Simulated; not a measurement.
Reactions of `CN=C(C)[SiH3]`.

Calculated with an electronic-structure code (gas phase, PBE0-D4/def2-TZVP geometries, no zero-point term in ΔE). CCSD(T)/CBS adds triple-zeta CCSD(T) − MP2 to the extrapolated MP2 energy (def2 sets, frozen cores). This one scheme is used for every species. Double bonds are as drawn, so ΔE can hold a change between cis and trans. DFT in def2-TZVPP. For Se outer-core shells are correlated without core-valence functions, which leaves a few kJ/mol of doubt a bond. Scalar relativity is left out up to krypton. One conformer a species, not always the lowest.

```csv
reaction,B2PLYP (kJ/mol),HF/CBS(def2) (kJ/mol),r2SCAN-D4 (kJ/mol),MP2/CBS(def2) (kJ/mol),CCSD(T)/CBS(def2) (kJ/mol)
`C/N=C(\C)[SiH3]` + `N[SiH2]S` → `N[SiH2]S[SiH3]` + `C/C=N/C`,-91,-98,-93,-95,-90
`C/N=C(\C)[SiH3]` + `C[NH][AlH2]` → `CC1=[N+](C)[AlH2-][N]1C` + SiH₄,-118,-124,-133,-121,-117
`C/N=C(\C)[SiH3]` + `OBN[SiH3]` → `OBN([SiH3])[SiH3]` + `C/C=N/C`,-75,-87,-72,-77,-74
`C/N=C(\C)[SiH3]` + `OBOCF` → `FCO[SiH3]` + `C/N=C(\C)BO`,26,22,30,24,26
`C/N=C(\C)[SiH3]` + `CC(F)S` → `CC(F)S[SiH3]` + `C/C=N/C`,-78,-85,-79,-79,-76
`C/N=C(\C)[SiH3]` + `[SiH3]C[SeH]` → `[SiH3]C[Se][SiH3]` + `C/C=N/C`,-85,-92,-86,-89,-85
`C/N=C(\C)[SiH3]` + ethanol → `CCOC` + `CC(=N)[SiH3]`,7,-2,9,15,11
`C/N=C(\C)[SiH3]` + HCl → `C/N=C(/C)Cl` + SiH₄,-8,-2,-12,-1,3
`C/N=C(\C)[SiH3]` + H₂ → `C/N=C\[SiH3]` + CH₄,-58,-72,-52,-44,-51
`C/N=C(\C)[SiH3]` → `CNC1C[SiH2]1`,69,88,57,52,62
```

Largest T1 diagnostic: 0.013, for `CC1=[N+](C)[AlH2-][N]1C`.

Wall times of runs on species here (2 to 18 atoms): PBE0-D4/def2-TZVPP single point (25 runs), 0.05 to 20 s each on 2 to 4 threads, plus one NVIDIA H100 GPU for one of the runs; PBE0-D4/def2-TZVP vibrational analysis (19 runs), 0.15 s to 5.2 min each on 2 to 4 threads. They ran on various AMD EPYC, Arm Neoverse and Intel Xeon processors (where recorded). Some hosts and some GPUs were shared, and the program was a development build.
